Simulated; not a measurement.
Species: Mc I. Configuration: [Rn] 5f14 6d10 7s2 7p3 (a chosen configuration; the ground configuration is not known). Calculated with a radial shooting solver on a logarithmic mesh with Libxc functionals: Dirac Kohn-Sham, PBEsol, spin-unpolarised, spherical densities, point nucleus; open shells fill j = l - 1/2 first.

Normalised radial functions P(r) = r R(r) (large component), r in bohr:

```
   r/bohr * 7p3/2 (the largest magnitude, 0.564, reaches the edge; | marks zero)
0.0007114                             *
 0.001168                             *
 0.001903                             *
   0.0031                             *
 0.005091                             |*
 0.008294                             |*
  0.01351                             | *
  0.02219                             |  *
  0.03614                             | *
  0.05888                           * |
  0.09669                         *   |
   0.1575                             |  *
   0.2566                             |  *
   0.4214                     *       |
   0.6865                             |    *
    1.118                             |        *
    1.836              *              |
    2.992  *                          |
    4.873           *                 |
    8.003                       *     |
    13.04                            *|
```

7p3/2: eigenvalue -2.530 eV, 5 radial nodes at r = 0.0469, 0.130, 0.286, 0.596, 1.37 bohr, <r> = 3.82 bohr, 90 % of the charge inside 5.90 bohr.

Time and hardware: the run behind this needed 0.2 s (wall time) on one thread (processor not recorded).
